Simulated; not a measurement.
Harmonic frequencies (cm⁻¹) at PBE0-D4/def2-TZVP from the program: 167, 173, 214, 263, 288, 358, 400, 617, 776, 819, 848, 907, 938, 1569, 2233, 2443, 3617, 3721.

Each molecule was computed in one conformer, which needn't be the lowest.

Q: Which molecule is it?
A. `C[NH][Al]([F])[Br]`
B. `Cl[SiH]1C[Se]1`
C. `N=C=C(S)Cl`
D. `N[SiH](F)[SeH]`

A: D.

Wall-clock times of runs on species here: PBE0-D4/def2-TZVP vibrational analysis (4 runs), 99 s to 3 min each. They ran on 2 to 4 threads of Arm Neoverse V1 or virtual AMD Turin (where recorded). Some shared hosts; development build.
